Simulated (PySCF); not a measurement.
Work out the structure from these simulated measurements.

Elements present: C, F, H and O. Monoisotopic mass: 168.0587 u.

| Item | Value |
| --- | --- |
| 13C NMR | chemical shifts (computed TMS as zero) by class: 166.0 (1 C), 156.8 (1 C), 142.5 (1 C), 138.1 (1 C), 134.0 (1 C), 15.4 (1 C), 8.3 (1 C), 7.4 (2 C) ppm [GIAO PBE0/pcSseg-1] |
| Rotational structure | rotational constants A, B, C: 1.910, 0.552, 0.442 GHz [GFN2-xTB] |
| NMR, other nuclei | isotropic shieldings of nuclei other than C and H, by class: -70 (1 O), 22 (1 O), 152 (1 F) ppm [GIAO PBE0/pcSseg-1] |
| Dipole | 5.71 D [PBE0/pcSseg-1] |
| 1H NMR | chemical shifts (computed TMS as zero) by class: 7.77 (1 H), 2.58 (3 H), 1.73 (1 H), 0.86 (2 H), 0.46 (2 H) ppm [GIAO PBE0/pcSseg-1] |

Electronic properties: PySCF, gas phase, density fitting. Levels stand in brackets. One conformer (not necessarily the lowest) at the GFN2-xTB geometry, without solvent, vibrations or thermal averaging. GFN2-xTB frequencies show an imaginary mode (36i cm⁻¹), so this geometry is no minimum at that level. Each NMR value is the plain mean over a class of atoms that symmetry, rotation or inversion makes alike.

**Question.** Which formula fits the mass and the elements?

**Answer.** C9H9FO2 (calculated 168.0587). No other formula that holds each of these elements comes within 0.0003 u with a fitting electron parity and a possible valence count.

**Question.** Propose a structure and show how it fits.

**Answer.** Numbering: `[CH3:1][c:2]1[o:3][c:4]([C:5](=[O:6])[F:7])[cH:8][c:9]1[CH:10]1[CH2:11][CH2:12]1`. Its formula, C9H9FO2, gives 5 degrees of unsaturation: 2 rings and 3 π bonds in the structure found (Kekulé form). 9 carbons fall into 8 classes; from least to most shielded: substituted aromatic carbon [C2] (166.0 ppm), acyl halide carbon [C5] (156.8 ppm), substituted aromatic carbon [C4] (142.5 ppm), aromatic CH carbon [C8] (138.1 ppm), substituted aromatic carbon [C9] (134.0 ppm), benzylic-type carbon [C1] (15.4 ppm), benzylic-type carbon [C10] (8.3 ppm), three-membered-ring carbon [C11/C12] (7.4 ppm, 2 C). Hydrogen classes from least to most shielded: 1 H on an aromatic CH carbon, C8 (7.77 ppm), 3 H on a benzylic-type carbon, C1 (2.58 ppm), 1 H on a benzylic-type carbon, C10 (1.73 ppm), 2 H on 2 three-membered-ring carbons, C11/C12 (0.86 ppm), 2 H on 2 three-membered-ring carbons, C11/C12 (0.46 ppm). The other shieldings belong to: -70 ppm, carbonyl oxygen [O6]; 22 ppm, furan-type oxygen [O3]; 152 ppm, acyl fluorine [F7]. The optimised geometry has point group C1 and is an asymmetric top. Structure: `Cc1oc(C(=O)F)cc1C1CC1`. Computed isomers that give other values at the same levels: `CCOC(=O)c1ccccc1F` (13C chemical shifts (computed TMS as zero) by class: 173.2 (1 C), 171.7 (1 C), 140.7 (1 C), 140.5 (1 C), 128.6 (1 C), 123.4 (1 C), 122.7 (1 C), 63.5 (1 C), 16.5 (1 C) ppm); `CCOC(=O)c1cccc(F)c1` (13C chemical shifts (computed TMS as zero) by class: 172.6 (1 C), 171.3 (1 C), 137.5 (1 C), 135.3 (1 C), 132.4 (1 C), 126.2 (1 C), 122.9 (1 C), 64.6 (1 C), 16.0 (1 C) ppm); `CCOC(=O)c1ccc(F)cc1` (13C chemical shifts (computed TMS as zero) by class: 176.3 (1 C), 171.2 (1 C), 139.2 (2 C), 130.9 (1 C), 120.9 (2 C), 64.4 (1 C), 16.0 (1 C) ppm). The assignments are read from this structure; whether some other isomer fits the data as well wasn't checked.

The values belong to the conformer `[CH3:1][c:2]1[o:3][c:4]([C:5](=[O:6])[F:7])[cH:8][c:9]1[CH:10]1[CH2:11][CH2:12]1`: O3–C4–C5–O6 180°, C8–C9–C10–C11 -119°.

Time and hardware: 4 timed runs behind this (PBE0/pcSseg-1 NMR shielding; inputs of 21 atoms) needed 59 to 68 s of wall time each, on one thread of Intel Xeon Platinum 8488C (where recorded). Some hosts were shared, so the times are rough.
